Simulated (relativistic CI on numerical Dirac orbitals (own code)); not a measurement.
**Calculated levels, Cm XVI**

Method of calculation: Dirac-Coulomb-Breit CI, KLI orbitals optimised for each configuration, model QED, unscaled Slater integrals (own radial code, finite nucleus).

Configuration list (outside the closed core [Xe] 4f14): 5d¹⁰5f6s², 5d¹⁰6s²6p, 5d¹⁰5f6s6p, 5d¹⁰5f³, 5d¹⁰5f²6s, 5d¹⁰6s6p², 5d¹⁰5f6s6d, 5d¹⁰5f²6p, 5d¹⁰6s²6d, 5d¹⁰6s²5g, 5d⁹5f²6s², 5d¹⁰5f6s6f, 5d¹⁰6s²7s, 5d¹⁰5f6p², 5d¹⁰6p³, 5d¹⁰6p²6d, 5d¹⁰5g6p², 5d¹⁰6s6p6d, 5d¹⁰6p6d², 5d¹⁰5f6d², 5d¹⁰6d³, 5d¹⁰5g6d². Double excitations out of closed p, d and f shells are left out; levels of such configurations are missing from the list, as are those of other unlisted configurations, and high levels can miss mixing partners. Some configurations lack a partner that the ground configuration has and come out too high, among them 5d⁹5f²6s², 5d¹⁰6s²7s.

The lowest level is 5d¹⁰6s²6p ²P°1/2, with 99 % of that term; Hund's rules for 5d¹⁰6s²6p give ²P° with J = 1/2, in agreement.

```tsv
No.	Configuration	Term	J	E (eV)	%	Next component (%)	Lifetime (s)
1	5d¹⁰6s²6p	²P°	1/2	0.0000	99		
2	5d¹⁰5f6s²	²F°	5/2	5.3150	99	1 5d¹⁰5f6p² ²F°	
3	5d¹⁰5f6s²	²F°	7/2	7.2449	99	1 5d¹⁰5f6p² ²F°	2.30e-02
4	5d¹⁰6s²6p	²P°	3/2	22.3377	99	1 5d¹⁰6p³ ²P°	1.57e-05
5	6s6p²(3P)	⁴P	1/2	26.9837	62	26 ²S	2.05e-10
6	5d¹⁰5f6s6p	⁴G	5/2	28.1470	64	16 ⁴F	6.25e-09
7	5d¹⁰5f6s6p	⁴G	7/2	29.9165	54	25 ⁴F	9.25e-10
8	5d¹⁰5f6s6p	⁴F	3/2	30.5334	56	28 ²D	5.82e-10
9	5d¹⁰5f6s6p	⁴D	7/2	30.8797	36	31 ²F	1.03e-09
10	5d¹⁰5f6s6p	⁴F	5/2	30.8835	25	24 ⁴D	4.84e-10
11	5d¹⁰5f6s6p	⁴G	9/2	32.2590	34	31 ⁴F	6.08e-10
12	5d¹⁰5f6s6p	²F	5/2	33.3467	44	39 ²D	4.81e-10
13	5d¹⁰5f6s6p	²G	7/2	33.3513	44	19 ²F	4.49e-10
14	5f²(3H)6s	⁴H	7/2	34.2938	88	5 5d¹⁰5f6s6p ²G	4.11e-09
15	5f²(3H)6s	⁴H	9/2	34.9041	84	8 ²H	3.41e-08
16	5f²(3F)6s	⁴F	3/2	35.6179	89	7 ²D	5.75e-09
17	5f²(3F)6s	⁴F	5/2	36.0440	86	6 ²D	1.61e-08
18	5f²(3H)6s	⁴H	11/2	36.0876	96	4 ²H	2.42e-02
19	5f²(3F)6s	⁴F	7/2	36.7906	93	4 ²G	3.92e-06
20	5f²(3F)6s	⁴F	9/2	37.0284	44	30 ²G	8.79e-09
21	5f²(3H)6s	⁴H	13/2	37.2745	96	4 ²I	3.84e-02
22	5f²(3H)6s	²H	9/2	37.8012	67	28 ⁴F	8.03e-08
23	5f²(1G)6s	²G	7/2	38.2403	71	14 ²F	2.84e-09
24	5f²(3F)6s	²F	5/2	38.4359	46	26 ²D	1.14e-08
25	5f²(1G)6s	²G	9/2	39.1024	59	25 ⁴F	1.07e-06
26	5f²(3P)6s	⁴P	1/2	39.1833	94	4 ²S	3.54e-09
27	5f²(3P)6s	⁴P	3/2	39.2858	69	25 ²D	1.03e-08
28	5f²(3P)6s	⁴P	5/2	39.4032	43	42 ²F	7.61e-08
29	5f²(3H)6s	²H	11/2	39.4438	75	23 ²I	2.24e-02
30	5f²(1D)6s	²D	3/2	40.0883	55	28 ⁴P	4.25e-09
31	5f²(3F)6s	²F	7/2	40.5144	84	13 ²G	4.48e-08
32	5f²(1I)6s	²I	13/2	40.6587	96	4 ⁴H	1.25e-02
33	5f²(1I)6s	²I	11/2	40.9000	76	22 ²H	8.93e-03
34	5f²(1D)6s	²D	5/2	41.3556	51	42 ⁴P	1.66e-08
35	5f²(3P)6s	²P	1/2	41.9689	93	4 ²S	4.93e-09
36	5f²(3P)6s	²P	3/2	43.1146	87	11 ²D	5.41e-08
37	6s6p²(3P)	⁴P	3/2	45.4271	89	7 ²D	1.19e-09
38	5f²(1S)6s	²S	1/2	46.3703	89	6 ²P	2.01e-07
39	6s6p²(1D)	²D	5/2	48.0659	50	40 ⁴P	3.23e-10
40	5d¹⁰5f6s6p	⁴F	7/2	50.3904	45	26 ⁴G	1.31e-09
41	5d¹⁰5f6s6p	⁴F	5/2	50.8393	43	29 ⁴D	5.34e-10
42	6s6p²(1D)	²D	3/2	50.9421	31	22 5d¹⁰5f6s6p ⁴D	3.47e-11
43	5d¹⁰5f6s6p	⁴G	9/2	51.1968	52	42 ⁴F	3.68e-08
44	5d¹⁰5f6s6p	⁴D	3/2	51.9471	51	27 5d¹⁰6s6p² ²D	4.84e-11
45	5d¹⁰5f6s6p	⁴D	1/2	51.9956	99	1 5d¹⁰6s6p² ²P	9.35e-10
```

Energies count from the lowest computed level; ° marks odd parity; lifetimes are radiative, by E1, M1, E2, M2, E3 decay to levels of this space only; some are left blank where a channel outside the calculation adds to the decay or the decay crosses a small, uncertain gap. Percentages are summed over parent terms; the parents shown are those of the largest component, closed shells are left out there.

The mean weight of the leading LS term, summed over parents, in these 45 levels is 69 %, and that of the leading jj configuration (from the same eigenvectors) 79 %, so jj coupling describes them better and the LS labels are nominal.

At this charge transitions that keep the count of f electrons are usually good to a few per cent. Levels and lines within the n = 5 or 6 shells can be off by up to 10 % or somewhat more, and those that change n by about 2 %, since core polarisation is missing. Levels that differ in their count of f electrons can be misplaced by several ten thousand cm⁻¹, since the correlation energy of f electrons is missing or only estimated; rates across such gaps can be off by orders of magnitude. The computed lowest level isn't the tabulated ground level, which NIST ASD gives as 5f 2F°5/2; for such ions that label comes from theory and may be the wrong one.

LS names give the leading component of a level, which can be under half, so a name can repeat, a term be missing and a line seem to break the LS rules.

Cost: the calculation behind this took 3.6 s of wall time on one thread of Arm Neoverse N1. The host was shared, so the time is rough.
